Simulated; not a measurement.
All-electron atom: the aluminium ion Al+ in [He] 2s2 2p4 3s2 3d2 (not the ground configuration). All-electron calculation, non-relativistic Kohn-Sham, TASK exchange with Perdew-Wang LDA correlation, spin-polarised, spherical densities, point nucleus; open shells are filled with parallel spins first; meta-GGA in the generalised Kohn-Sham scheme. Program: a radial shooting solver on a logarithmic mesh with Libxc functionals.

Unscreened Slater integrals over Kohn-Sham orbitals (cm^-1). They are taken over the spin-up orbitals.

\begin{tabular}{lr}
integral & value \\ \hline
F0(3d,3d) & 69954 \\
F2(3d,3d) & 33853 \\
F4(3d,3d) & 21406 \\
F0(3d,3s) & 81344 \\
G2(3d,3s) & 35369 \\
F0(3d,2p) & 95596 \\
F2(3d,2p) & 12099 \\
G1(3d,2p) & 6850.8 \\
G3(3d,2p) & 3828.0 \\
F0(3d,2s) & 95512 \\
G2(3d,2s) & 5593.3 \\
F0(3s,3s) & 99909 \\
F0(3s,2p) & 132160 \\
G1(3s,2p) & 9333.3 \\
F0(3s,2s) & 131030 \\
G0(3s,2s) & 7506.2 \\
F0(2p,2p) & 372450 \\
F2(2p,2p) & 173580 \\
F0(2p,2s) & 352060 \\
G1(2p,2s) & 208760 \\
F0(2s,2s) & 338570 \\
\end{tabular}

Derived for the open shells (J is the average intra-shell exchange parameter used in DFT+U). 2p: J = F2/5 = 34720 cm^-1; in LS coupling 1D lies 6 F2/25 = 41660 cm^-1 above 3P. 3d: Racah B = F2/49 - 5 F4/441 = 448.2 cm^-1, C = 35 F4/441 = 1699 cm^-1, C/B = 3.79, F4/F2 = 0.632, J = (F2 + F4)/14 = 3947 cm^-1.

Run time: the run behind this needed 0.16 s of wall time on one thread (processor not recorded).
